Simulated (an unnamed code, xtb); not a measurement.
One start relaxed at several levels (xtb for GFN2-xTB, else the unnamed code in def2-TZVP; the unnamed code runs restricted): GeH3(tBu), ligands placed rigidly round Ge1: trigonal monopyramidal.

```xyz
17

Ge    -0.6043    -1.2810    -1.3481
C      0.0155     0.0327     0.0347
C     -1.0754     1.0731     0.2635
C      1.2849     0.7192    -0.4577
C      0.3026    -0.7064     1.3371
H     -0.6834    -0.1773    -2.3612
H     -1.7986    -1.6091    -0.5012
H      0.6696    -2.0570    -1.1818
H     -0.7691     1.7914     1.0241
H     -1.2844     1.6176    -0.6563
H     -1.9980     0.5966     0.5963
H      1.1010     1.2383    -1.3978
H      2.0775    -0.0106    -0.6186
H      1.6359     1.4490     0.2717
H      1.0600    -1.4751     1.1832
H     -0.6008    -1.1840     1.7127
H      0.6672    -0.0175     2.0995
```
Charge 0, spin multiplicity 1.

Bonds are judged by distance (1.2 times the sum of covalent radii, 1.32 for bridging hydrogen, 1.5 where pieces are held stiffly; atoms across a flat four-ring of two O, N, S or halogen bridges, and doubly bridged s-block atoms, are not joined).

```csv
level,first stationary point,lowering from it (kcal/mol),final structure,point group,C–C bonds (Å),C–Ge bonds (Å),C–H bonds (Å),lowest mode (cm⁻¹),"rough cost (core-s, shared machine)"
GFN2-xTB,minimum,0.0,"same bonds, tetrahedral",C3v,1.525,2.005,1.090,101,-
PBE,minimum,0.0,"same bonds, tetrahedral",C3v,1.535,2.002,1.101 to 1.105,118,1000
PBE0,minimum,0.0,"same bonds, tetrahedral",C3v,1.525,1.982,1.094 to 1.097,123,2000
```

The multiplicity was held at 1; other spin states were not compared.
